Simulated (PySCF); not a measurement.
$^{17}$O chemical shifts

Calculated, not measured (PySCF): structure optimised with GFN2-xTB, σ from GIAO-PBE0/pcSseg-1. One averaged value for each set of equivalent atoms, gas phase, no relativistic terms, one computed conformer.

Shieldings were converted by a linear fit to measured shifts: $^{17}$O (scatter 10.7 ppm rms, 12.2 ppm with the 3 outliers that the fit left out vs liquid water, solution or neat liquid). A few per cent of atoms miss by over 2 rms, more outside the fitted compound classes.

Q: Give the $^{17}$O shifts of `CCOP(=O)(OC)OCC`, `CO[C@H](CC#N)C(N)=O`, `CO[C@@H]1[C@H](C)[Si@@H]1S`, `COC(=O)c1coc(C(=O)Cl)c1`, `CC[Si@@H](N)O`.

A: 
```csv
compound,environment,δ (ppm)
[CH3:1][CH2:2][O:3][P:4](=[O:5])([O:6][CH3:7])[O:8][CH2:9][CH3:10],O5: P=O oxygen,72.2
[CH3:1][CH2:2][O:3][P:4](=[O:5])([O:6][CH3:7])[O:8][CH2:9][CH3:10],"O3/8: oxygen bonded to C, P (×2)",59.4
[CH3:1][CH2:2][O:3][P:4](=[O:5])([O:6][CH3:7])[O:8][CH2:9][CH3:10],"O6: oxygen bonded to C, P",33.1
[CH3:1][O:2][C@H:3]([CH2:4][C:5]#[N:6])[C:7]([NH2:8])=[O:9],O9: amide-type carbonyl oxygen,333.7
[CH3:1][O:2][C@H:3]([CH2:4][C:5]#[N:6])[C:7]([NH2:8])=[O:9],O2: ether oxygen,0.1
CO[C@@H]1[C@H](C)[Si@@H]1S,ether oxygen,-28.3
[CH3:1][O:2][C:3](=[O:4])[c:5]1[cH:6][o:7][c:8]([C:9](=[O:10])[Cl:11])[cH:12]1,O10: carbonyl oxygen,454.9
[CH3:1][O:2][C:3](=[O:4])[c:5]1[cH:6][o:7][c:8]([C:9](=[O:10])[Cl:11])[cH:12]1,O4: ester carbonyl oxygen,343.2
[CH3:1][O:2][C:3](=[O:4])[c:5]1[cH:6][o:7][c:8]([C:9](=[O:10])[Cl:11])[cH:12]1,O7: aromatic ring oxygen,249.5
[CH3:1][O:2][C:3](=[O:4])[c:5]1[cH:6][o:7][c:8]([C:9](=[O:10])[Cl:11])[cH:12]1,O2: ester alkoxy oxygen,130.9
CC[Si@@H](N)O,"oxygen bonded to Si, H",-7.5
```

Q: Order these by $^{17}$O shift, lowest first.
A. C[C@@H](O[SiH3])[C@@H]1[C@H](F)[C@@H]1F
B. CC(=O)[C@@H]1C[Si@@H](C)[SiH2]1
C. CCC([SiH2]OC)=C(F)F

A: C (-47.1 ppm, oxygen bonded to C, Si), A (-11.8 ppm, oxygen bonded to C, Si), B (508.2 ppm, ketone oxygen).

In solution the two oxygens of a carboxylic acid give one averaged line by proton exchange, and hydrogen bonding shields acid and N–H amide carbonyl oxygens by tens of ppm; neither is in these numbers.

Timing: 8 timed runs behind this (PBE0/pcSseg-1 NMR shielding; inputs of 14 to 23 atoms) needed 18 s to 2.3 min of wall time each (median 62 s), on one thread of various AMD EPYC, Arm Neoverse and Intel Xeon processors (where recorded). Some hosts were shared with other jobs, which can slow a run.
